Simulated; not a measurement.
Results of a calculation; reference values are marked as such.
Question: Spin polarisation of the 4d8 shell in the palladium ion Pd2+. Start: [Kr] 4d(up 4, down 4); electrons of 4d are moved from spin down to spin up, other shells keep equal spins. Level of theory: scalar-relativistic Kohn-Sham, PBE, spin-polarised, spherical densities, finite nucleus; Fermi nuclear charge, rms radius of each element as measured or else 0.836 A^(1/3) + 0.57 fm (a radial shooting solver on a logarithmic mesh with Libxc functionals). Estimate the energy gained and the exchange splitting at a moment of 2 Bohr magnetons.

Answer: At moment 2 the spin-polarisation energy is -0.733 eV and the 4d exchange splitting 1.468 eV, that is 0.734 eV per Bohr magneton; E = -I m^2/4 would give I = 0.733 eV.

Two timed runs behind this took 0.17 s of wall time each, on one thread (processor not recorded).
